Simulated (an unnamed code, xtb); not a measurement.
PBE against B3LYP (VWN5) for C2H9FSi2 (SMILES CC[Si@@H](F)[SiH3]), multiplicity 1. Each level is taken at its own relaxed geometries (xtb for GFN2-xTB; the unnamed code for the rest; where no basis is named, def2-TZVP; DFT functionals carry a dispersion term only where D3 is named).

The structure compared is the lowest at B3LYP (VWN5) among those that both levels reach and that pass the checks made (modes over 15 cm⁻¹, clear bonding, no singlet with degenerate open orbitals and, where defined, T1 under 0.022 for singlets or 0.03 for open shells and <S²> within 0.1 of the pure value). Its geometry at PBE:

```xyz
14

C     -0.3173    -1.5571     1.0745
C     -1.1989    -0.4245     0.5288
Si    -0.2891     1.1621     0.0918
F      0.4172     1.7501     1.4412
Si     1.3888     0.8817    -1.5432
H      0.4452    -1.8661     0.3440
H     -0.9157    -2.4462     1.3221
H      0.2104    -1.2479     1.9880
H     -1.7346    -0.7484    -0.3812
H     -1.9829    -0.1576     1.2582
H     -1.2744     2.1966    -0.3661
H      2.4301    -0.1039    -1.1114
H      0.7605     0.3757    -2.8069
H      2.0608     2.1855    -1.8398
```
Charge 0, spin multiplicity 1.

```
quantity                               GFN2-xTB    PBE  B3LYP (VWN5)
-------------------------------------  --------  -----  ------------
mean C–C bond (Å)                         1.526  1.536             …
mean C–H bond (Å)                         1.090  1.102             …
mean C–Si bond (Å)                        1.906  1.880             …
mean F–Si bond (Å)                        1.626  1.633             …
mean Si–H bond (Å)                        1.466  1.498             …
mean Si–Si bond (Å)                       2.306  2.360             …
highest mode (cm⁻¹)                        3031   3042             …
harmonic zero-point energy (kcal/mol)     62.64  62.01             …
```

Question: Estimate the withheld B3LYP (VWN5) values from the levels shown.

Answer: 
- mean C–C bond (Å), B3LYP (VWN5): 1.536
- mean C–H bond (Å), B3LYP (VWN5): 1.094
- mean C–Si bond (Å), B3LYP (VWN5): 1.876
- mean F–Si bond (Å), B3LYP (VWN5): 1.620
- mean Si–H bond (Å), B3LYP (VWN5): 1.485
- mean Si–Si bond (Å), B3LYP (VWN5): 2.360
- highest mode (cm⁻¹), B3LYP (VWN5): 3093
- harmonic zero-point energy (kcal/mol), B3LYP (VWN5): 63.86

PBE − B3LYP (VWN5): mean C–C bond (Å) 0.000; mean C–H bond (Å) +0.008; mean C–Si bond (Å) +0.005; mean F–Si bond (Å) +0.012; mean Si–H bond (Å) +0.013; mean Si–Si bond (Å) 0.000; highest mode (cm⁻¹) -51; harmonic zero-point energy (kcal/mol) -1.85.

The ab initio and DFT runs are restricted. Only some starts were tried; other isomers or loose complexes may lie lower. Modes are matched by rank, not by symmetry. 

B3LYP (VWN5) is itself an approximate functional, so these are differences between two approximations. Differences are taken before rounding.
Bonds are judged by distance (1.2 times the sum of covalent radii, 1.32 for bridging hydrogen, 1.5 where pieces are held stiffly; atoms across a flat four-ring of two O, N, S or halogen bridges, and doubly bridged s-block atoms, are not joined).
